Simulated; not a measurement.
Start from `CC(C)BCl` and change one atom or group to get `CC(C)[Si]O`.

PBE0-D4/def2-TZVP geometries, multiplicity 1. Each molecule was computed in one conformer, which needn't be the lowest.

```csv
property,`CC(C)BCl`
LUMO energy (PBE/def2-TZVPP) / eV,-2.19
size of the dipole moment (PBE/def2-TZVPP) / D,1.24
size of the dipole moment (ωB97M-V/def2-TZVPP) / D,1.28
size of the dipole moment (B3LYP/def2-TZVPP) / D,1.29
zero-point energy (PBE0-D4/def2-TZVP) / kJ/mol,281.4
HOMO energy (PBE/def2-TZVPP) / eV,-6.82
```

Task: What does the change do to each property? (Estimate.)

Result: the program gave:
```csv
property,`CC(C)[Si]O`,shift
LUMO energy (PBE/def2-TZVPP) / eV,-2.38,-0.19
size of the dipole moment (PBE/def2-TZVPP) / D,2.44,1.20
size of the dipole moment (ωB97M-V/def2-TZVPP) / D,2.34,1.06
size of the dipole moment (B3LYP/def2-TZVPP) / D,2.39,1.10
zero-point energy (PBE0-D4/def2-TZVP) / kJ/mol,281.3,-0.1
HOMO energy (PBE/def2-TZVPP) / eV,-5.05,1.77
```

With PBE0 the HOMO rises by 2.06 eV and the LUMO falls by 0.34 eV, so the gap narrows by about 2.40 eV. PBE moves the HOMO by 1.77 eV and ωB97M-V by 2.25 eV. Dipoles are sizes alone; their direction can turn.

B3LYP here is the variant with VWN-RPA as its local correlation; programs differ in this.

Positive LUMOs are unbound, so they and the gaps depend on the basis.

Wall times of runs on species here (13 atoms): PBE0-D4/def2-TZVPP single point (2 runs), 2.6 to 3.2 s each; B97M-V/def2-TZVPP single point (2 runs), 9 to 11 s each; PBE0-D4/def2-TZVP relaxation (2 runs), 39 to 49 s each; PBE0-D4/def2-TZVP vibrational analysis (2 runs), 2.5 to 3.2 min each. They ran on 4 threads of Arm Neoverse V1 or Arm Neoverse V2. The hosts were shared, so the times are rough. The program was a development build.
